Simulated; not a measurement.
Results of a calculation; reference values are marked as such.
Ionisation ladder of gallium, from Ga I to Ga XXII. Each ion is in the ground configuration listed by NIST, and IE = E(next ion) - E(this ion). Code: a radial shooting solver on a logarithmic mesh with Libxc functionals. Model: scalar-relativistic Kohn-Sham, PBEsol, spin-polarised, spherical densities, finite nucleus; open shells are filled with parallel spins first; Fermi nuclear charge, rms radius 3.9973 fm.

| species | configuration | E (hartree) | IE, Delta-SCF (eV) | -e(HOMO) (eV) | HOMO | IE, NIST (eV) | kind | error (eV) |
|---|---|---|---|---|---|---|---|---|
| Ga I | [Ar] 3d10 4s2 4p1 | -1942.45562 | 5.874 | 2.872 | 4p up | 5.999 | exp. | -0.125 |
| Ga II | [Ar] 3d10 4s2 | -1942.23975 | 20.735 | 16.363 | 4s | 20.515 | exp. | +0.219 |
| Ga III | [Ar] 3d10 4s1 | -1941.47777 | 31.523 | 26.730 | 4s up | 30.726 | exp. | +0.798 |
| Ga IV | [Ar] 3d10 | -1940.31931 | 63.524 | 52.458 | 3d | 63.24 | exp. | +0.283 |
| Ga V | [Ar] 3d9 | -1937.98483 | 87.236 | 75.009 | 3d down | 86.0 | semi-emp. | +1.226 |
| Ga VI | [Ar] 3d8 | -1934.77897 | 113.09 | 99.837 | 3d down | 113 | theory | +0.4 |
| Ga VII | [Ar] 3d7 | -1930.62312 | 140.84 | 126.68 | 3d down | 141 | theory | 0.0 |
| Ga VIII | [Ar] 3d6 | -1925.44722 | 170.31 | 155.33 | 3d down | 170 | theory | +0.4 |
| Ga IX | [Ar] 3d5 | -1919.18836 | 211.19 | 194.66 | 3d up | 211 | theory | +0.2 |
| Ga X | [Ar] 3d4 | -1911.42742 | 245.38 | 228.04 | 3d up | 244 | theory | +1.4 |
| Ga XI | [Ar] 3d3 | -1902.40986 | 281.14 | 263.04 | 3d up | 280 | theory | +1.1 |
| Ga XII | [Ar] 3d2 | -1892.07803 | 318.38 | 299.56 | 3d up | 319 | theory | -0.6 |
| Ga XIII | [Ar] 3d1 | -1880.37783 | 356.97 | 337.50 | 3d up | 356 | theory | +1.0 |
| Ga XIV | [Ar] | -1867.25934 | 472.81 | 454.27 | 3p | 471 | semi-emp. | +1.6 |
| Ga XV | [Ne] 3s2 3p5 | -1849.88381 | 510.26 | 491.60 | 3p down | 508.8 | semi-emp. | +1.5 |
| Ga XVI | [Ne] 3s2 3p4 | -1831.13217 | 547.59 | 529.09 | 3p down | 548 | semi-emp. | -0.7 |
| Ga XVII | [Ne] 3s2 3p3 | -1811.00863 | 597.93 | 577.98 | 3p up | 600 | semi-emp. | -1.9 |
| Ga XVIII | [Ne] 3s2 3p2 | -1789.03526 | 638.12 | 618.10 | 3p up | 640 | semi-emp. | -1.9 |
| Ga XIX | [Ne] 3s2 3p1 | -1765.58478 | 678.08 | 658.30 | 3p up | 677 | semi-emp. | +1.1 |
| Ga XX | [Ne] 3s2 | -1740.66579 | 764.55 | 746.64 | 3s | 766 | semi-emp. | -1.1 |
| Ga XXI | [Ne] 3s1 | -1712.56895 | 809.00 | 790.90 | 3s up | 807.31 | semi-emp. | +1.7 |
| Ga XXII | [Ne] | -1682.83893 | 2017.6 | 1959.6 | 2p | 2010 | semi-emp. | +7.6 |

Reference values: NIST Atomic Spectra Database (exp. = measured, semi-emp. = semi-empirical, theory = theoretical value adopted there). Errors are taken from the NIST values before rounding. The ionisation energy per charge of the ion left behind rises most, in proportion, at Ga XXII ([Ne]), from 38.524 to 91.707 eV. Against the entries that are not theoretical the mean signed error is +0.3 % and the largest +2.6 %. Open shells are spherical and high-spin; term and fine-structure splittings are not resolved.

Cost: 23 timed runs behind this took 0.07 to 0.18 s of wall time each (median 0.11 s), on one thread (processor not recorded).
